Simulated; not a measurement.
A geometry optimisation was started from the structure below. S2Si3, start arrangement: zigzag chain, atoms in the order Si-S-S-Si-Si.

```xyz
5

Si    -0.4242     0.0000    -3.6905
S      0.6363     0.0000    -1.8453
S     -0.4242     0.0000     0.0000
Si     0.6363     0.0000     1.8453
Si    -0.4242     0.0000     3.6905
```
Charge 0, spin multiplicity 1.

Method: PBE-D3(BJ)/def2-TZVP, restricted.

After 40 energy evaluations the energy has fallen by 367.4 kJ/mol and the atoms rearrange to a network that is planar, 6 bonds (1 S with 2 neighbours, 1 S with 3 neighbours, 2 Si with 2 neighbours, 1 Si with 3 neighbours). Against the start: No longer counted as bonds: S2–S3 (2.13 → 3.35 Å). Newly counted as bonds: Si1–S3 (3.69 → 2.20 Å), S2–Si4 (3.69 → 2.10 Å), S3–Si5 (3.69 → 2.33 Å). The end point (Cs): minimum.

Final geometry:
Bond lengths (Å): Si1–S2 2.212, Si1–S3 2.195, S2–Si4 2.100, S3–Si4 2.403, S3–Si5 2.332, Si4–Si5 2.185; angles (°): S2–Si1–S3 98.9, Si1–S2–Si4 85.9, Si1–S3–Si4 79.3, Si1–S3–Si5 134.3, Si4–S3–Si5 54.9, S2–Si4–S3 95.9, S2–Si4–Si5 156.8, S3–Si4–Si5 60.9, S3–Si5–Si4 64.2.

Another start of this set ends 127.9 kJ/mol lower at this level (three-dimensional, each S bonded to all three Si; C2v). The multiplicity was held at 1; other spin states were not compared, and one may lie lower. Bonds are judged by distance (1.2 times the sum of covalent radii, 1.32 for bridging hydrogen, 1.5 where pieces are held stiffly; atoms across a flat four-ring of two O, N, S or halogen bridges, and doubly bridged s-block atoms, are not joined).
